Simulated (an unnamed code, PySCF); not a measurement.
Gas-phase reaction 2 R1 → P1, each structure at its B3LYP-D3(BJ)/def2-SVP stationary point, reached from a drawn start (curvature not checked).
R1: AlI3 (SMILES [I][Al]([I])[I]), charge 0, multiplicity 1.
P1, Al2I6 (SMILES [I][Al-]1([I])[I+][Al-]([I])([I])[I+]1) (charge 0, multiplicity 1):
```xyz
8

Al     1.813    -0.002     0.001
Al    -1.813     0.002    -0.001
I      0.002     1.975     0.005
I     -0.002    -1.975    -0.002
I      3.029    -0.007     2.161
I      3.028     0.001    -2.159
I     -3.031    -0.001     2.157
I     -3.025     0.007    -2.162
```

P less R. No zero-point or thermal terms; no spin–orbit coupling.

Correlated levels freeze the cores. In cc and def2 sets filled d and f shells under p-block atoms count as core. CBS: X⁻³ extrapolation of the correlation energy, Hartree–Fock from the larger set.

Codes used: unnamed code (Gaussian orbitals); PySCF for the D3/D4 terms. Each number belongs to the level named beside it. Elements past Kr take the def2 small-core potentials, without spin–orbit coupling.

PBE/def2-TZVPP gives -0.889 eV for the reaction energy.

Problem. How do the other levels lie against it? Give each less PBE: PBE-D3(BJ)/def2-TZVPP, r2SCAN/def2-TZVPP, PBE0/def2-TZVPP, wB97M-V/def2-TZVPP, MP2/CBS(def2-TZVPP, def2-QZVPP), MP2/CBS(def2-TZVPP, def2-QZVPP) + ΔCCSD(T)/def2-SVP.

Solution. PBE-D3(BJ)/def2-TZVPP -0.286; r2SCAN/def2-TZVPP -0.107; PBE0/def2-TZVPP -0.058; wB97M-V/def2-TZVPP -0.253; MP2/CBS(def2-TZVPP, def2-QZVPP) -0.359; MP2/CBS(def2-TZVPP, def2-QZVPP) + ΔCCSD(T)/def2-SVP -0.242 eV. 0 of 6 lie above PBE; the widest gap is to MP2/CBS(def2-TZVPP, def2-QZVPP).

The unnamed code is an electronic-structure program.
